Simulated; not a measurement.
Reactions of `B[O][AlH][BH2]`.

Program: an electronic-structure code. Geometries: PBE0-D4/def2-TZVP. ΔE: electronic, gas phase. CBS: MP2 limit from def2 TZ/QZ plus the TZ coupled-cluster correction, frozen cores. This one scheme is used for every species. For Ga outer-core shells are correlated without core-valence functions, which leaves a few kJ/mol of doubt a bond. Scalar relativity is left out up to krypton. One conformer a species, not always the lowest. Close contacts that the SMILES don't draw, and that count in the energies: S···B 2.13 Å in `BC(C)=S`.

(1) Order these by ΔE at CCSD(T)/CBS, lowest first. (An estimate is asked.)
A. `B[O][AlH][BH2]` + `[NH2][AlH][SiH3]` → `[BH2][AlH][SiH3]` + `B[O][AlH][NH2]`
B. `B[O][AlH][BH2]` + H₂O → `B[O][AlH][OH]` + BH₃
C. `B[O][AlH][BH2]` + `CC(N)=S` → `B[O][AlH][NH2]` + `BC(C)=S`
D. `B[O][AlH][BH2]` + `[CH3][GaH][CH2]O` → `B[CH2][GaH][CH3]` + `B[O][AlH][OH]`

Largest T1 diagnostic: 0.019, for `BC(C)=S`.

Results:

(1) D (-80.3 kcal/mol), B (-39.7 kcal/mol), C (-36.0 kcal/mol), A (+0.4 kcal/mol).

Wall-clock times of runs on species here: PBE0-D4/def2-TZVP vibrational analysis (10 runs), 0.8 s to 3.7 min each. They ran on 2 to 4 threads of various AMD EPYC, Arm Neoverse and Intel Xeon processors (where recorded). Some shared hosts; development build.
